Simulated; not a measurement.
Pa III, configuration [Rn] 6d1 7s2 (not the ground configuration).

Calculated with a radial shooting solver on a logarithmic mesh with Libxc functionals: scalar-relativistic Kohn-Sham, BLYP, spin-polarised, spherical densities, point nucleus; open shells are filled with parallel spins first (spin-orbit coupling, left out, can overturn this in heavy ions).

Energy parts (eV):
part                       energy
total                  -740319.13
kinetic                 867928.19
electron-nucleus      -1869411.52
Hartree                 273759.44
exchange-correlation    -12595.24

Orbitals (lengths in bohr, moments of r in powers of bohr; r(90%) holds 90 % of the orbital's charge):
| orbital | occ. | eigenvalue (eV) | r(90%) | <r^2> | <1/r> | <r> |
|---|---|---|---|---|---|---|
| 1s down | 1 | -113090.0 | 0.0256 | 0.0002694 | 120.7 | 0.01386 |
| 1s up | 1 | -113090.0 | 0.0256 | 0.0002694 | 120.7 | 0.01386 |
| 2s up | 1 | -21077.73 | 0.0909 | 0.004033 | 28.41 | 0.05821 |
| 2s down | 1 | -21077.71 | 0.0909 | 0.004033 | 28.41 | 0.05821 |
| 2p up | 3 | -17569.10 | 0.0885 | 0.003591 | 23.82 | 0.05412 |
| 2p down | 3 | -17569.08 | 0.0885 | 0.003591 | 23.82 | 0.05412 |
| 3s up | 1 | -5321.061 | 0.221 | 0.02584 | 10.48 | 0.1502 |
| 3s down | 1 | -5321.052 | 0.221 | 0.02584 | 10.48 | 0.1502 |
| 3p up | 3 | -4344.912 | 0.231 | 0.02763 | 9.181 | 0.1543 |
| 3p down | 3 | -4344.902 | 0.231 | 0.02763 | 9.181 | 0.1543 |
| 3d up | 5 | -3486.545 | 0.217 | 0.02299 | 8.530 | 0.1403 |
| 3d down | 5 | -3486.528 | 0.217 | 0.02299 | 8.530 | 0.1403 |
| 4s up | 1 | -1365.263 | 0.466 | 0.1197 | 4.565 | 0.3258 |
| 4s down | 1 | -1365.243 | 0.466 | 0.1197 | 4.565 | 0.3258 |
| 4p up | 3 | -1046.417 | 0.506 | 0.1396 | 4.023 | 0.3506 |
| 4p down | 3 | -1046.399 | 0.506 | 0.1396 | 4.023 | 0.3506 |
| 4d up | 5 | -721.5929 | 0.539 | 0.1527 | 3.633 | 0.3642 |
| 4d down | 5 | -721.5710 | 0.539 | 0.1526 | 3.633 | 0.3642 |
| 4f up | 7 | -375.5604 | 0.562 | 0.1538 | 3.287 | 0.3622 |
| 4f down | 7 | -375.5369 | 0.562 | 0.1538 | 3.288 | 0.3621 |
| 5s up | 1 | -321.0673 | 0.961 | 0.5178 | 2.050 | 0.6808 |
| 5s down | 1 | -321.0011 | 0.961 | 0.5178 | 2.050 | 0.6808 |
| 5p up | 3 | -222.9811 | 1.09 | 0.6578 | 1.771 | 0.7658 |
| 5p down | 3 | -222.9198 | 1.09 | 0.6578 | 1.771 | 0.7659 |
| 5d up | 5 | -118.5565 | 1.31 | 0.9171 | 1.469 | 0.8993 |
| 5d down | 5 | -118.4977 | 1.31 | 0.9166 | 1.469 | 0.8991 |
| 6s up | 1 | -67.8750 | 2.07 | 2.400 | 0.8988 | 1.468 |
| 6s down | 1 | -67.6183 | 2.07 | 2.389 | 0.9015 | 1.464 |
| 6p up | 3 | -42.7842 | 2.52 | 3.485 | 0.7336 | 1.765 |
| 6p down | 3 | -42.3616 | 2.51 | 3.467 | 0.7365 | 1.760 |
| 6d up | 1 | -18.6437 | 3.66 | 7.066 | 0.5099 | 2.497 |
| 6d down | 0 | -18.1234 | 3.70 | 7.158 | 0.5081 | 2.510 |
| 7s up | 1 | -17.6483 | 4.66 | 12.12 | 0.3846 | 3.303 |
| 7s down | 1 | -17.2933 | 4.71 | 12.34 | 0.3801 | 3.334 |
| 7p up | 0 | -12.0023 | 5.83 | 18.91 | 0.3056 | 4.125 |
| 7p down | 0 | -11.8100 | 5.89 | 19.30 | 0.3014 | 4.169 |

The highest occupied level is 7s down at -17.293 eV. The configuration is held as typed, so some empty levels lie below it. The density falls to 0.001 e/bohr^3 at r = 4.75 bohr. Summed over all electrons, <r^2> = 76.56 bohr^2, which gives a Langevin (diamagnetic) susceptibility term of -60.6 x 10^-6 cm^3/mol.

Timing: the run behind this took 0.38 s (wall time) on one thread of Intel Xeon Platinum 8375C. The host was shared, so the time is rough.
